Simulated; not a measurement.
Reactions of `C[CH2][Sn][NH2]`.

Program: an electronic-structure code. Geometries: PBE0-D4/def2-TZVP. ΔE: electronic, gas phase. CCSD(T)/CBS is the MP2 limit (def2-TZVPP, def2-QZVPP) plus CCSD(T) − MP2 in def2-TZVPP, frozen cores. This one scheme is used for every species. DFT in def2-TZVPP. def2 core potentials past Kr. For As, In, Sc, Sn outer-core shells are correlated without core-valence functions, which leaves a few kJ/mol of doubt a bond. Scalar relativity is left out up to krypton. Each species was taken in one conformer, which may not be the lowest.

```csv
reaction,CCSD(T)/CBS(def2) (kJ/mol)
`C[CH2][Sn][NH2]` + `[F][Al]([F])[SH]` → `C[S][Al]([F])[F]` + `[CH3][Sn][NH2]`,?
`C[CH2][Sn][NH2]` + `[OH][Sc]([F])[F]` → `C[O][Sc]([F])[F]` + `[CH3][Sn][NH2]`,37
`C[CH2][Sn][NH2]` + `[OH][InH][Cl]` → `C[CH2][Sn][Cl]` + `[NH2][InH][OH]`,18
`C[CH2][Sn][NH2]` + CH₄ → `C[CH2][Sn][CH3]` + NH₃,80
`C[CH2][Sn][NH2]` + `[SiH3]N[SiH3]` → `[NH2][Sn][N]([SiH3])[SiH3]` + `CC`,-98
`C[CH2][Sn][NH2]` + `O[AsH]O` → `C[CH2][Sn][OH]` + `N[AsH]O`,-12
`C[CH2][Sn][NH2]` + `O[SiH](F)[SiH2]F` → `C[CH2][Sn][F]` + `N[SiH2][SiH](O)F`,22
`C[CH2][Sn][NH2]` + `COB(F)F` → `[CH3][Sn][NH2]` + `CCOB(F)F`,-27
`C[CH2][Sn][NH2]` + `C=C(C)O` → `[NH2][Sn][OH]` + `C=C(C)CC`,?
`C[CH2][Sn][NH2]` + `COC(C)(C)C` → `C[O][Sn][NH2]` + `CCC(C)(C)C`,?
```

Q: Fill in the missing values. (Best estimate.)

A: the program gave: `C[CH2][Sn][NH2]` + `[F][Al]([F])[SH]` → `C[S][Al]([F])[F]` + `[CH3][Sn][NH2]`: +6.7 kJ/mol; `C[CH2][Sn][NH2]` + `C=C(C)O` → `[NH2][Sn][OH]` + `C=C(C)CC`: -121.8 kJ/mol; `C[CH2][Sn][NH2]` + `COC(C)(C)C` → `C[O][Sn][NH2]` + `CCC(C)(C)C`: -123.1 kJ/mol.

Largest T1 diagnostic: 0.017, for `C[O][Sn][NH2]`.

Wall-clock times of runs on species here (4 to 20 atoms): PBE0-D4/def2-TZVPP single point (29 runs), 0.25 to 8.5 s each on 2 to 4 threads, plus one NVIDIA H100 GPU for 3 of the runs; PBE0-D4/def2-TZVP vibrational analysis (25 runs), 1.7 s to 4.4 min each on 2 to 4 threads, plus one NVIDIA H100 GPU for one of the runs. They ran on various AMD EPYC and Arm Neoverse processors (where recorded). Some hosts and some GPUs were shared with other jobs. The program was a development build.
